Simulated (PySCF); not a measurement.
Gas-phase reaction: SnCl₄ + NH₃ = SnH₂Cl₂ + 2 Cl + NH

Energies from PySCF, thermal terms from the rigid-rotor harmonic-oscillator model, ideal gas at 1 bar. † marks an energy on the PBE0/def2-TZVP geometry and frequencies. CCSD(T) freezes the core. Open shells (unrestricted): Cl (multiplicity 2), NH (multiplicity 3); the rest are closed-shell singlets. Spin-orbit splitting is ignored; it lowers the true energy and changes the entropy of Cl. Sn: scalar-relativistic def2 core potential, no spin-orbit coupling. SnH₂Cl₂: computed as isolated molecules; such fragments, hydroxides, amides, oligomers or adducts are transient or little studied in the gas. CCSD(T) isn't extrapolated to the basis-set limit.

PBE0/def2-QZVP† gives ΔH°(298 K) = 952 kJ.

Question: What do PBE/def2-TZVP†, CCSD(T)/def2-SVP†, LDA/def2-TZVP† give?

Answer: PBE/def2-TZVP†: 976 kJ; CCSD(T)/def2-SVP†: 860 kJ; LDA/def2-TZVP†: 1127 kJ. For scale, ΔH°(298 K) is 952 kJ at this level, 961 kJ at ωB97M-V/def2-TZVP†, and runs from 624 to 1127 kJ over the 18 levels computed.
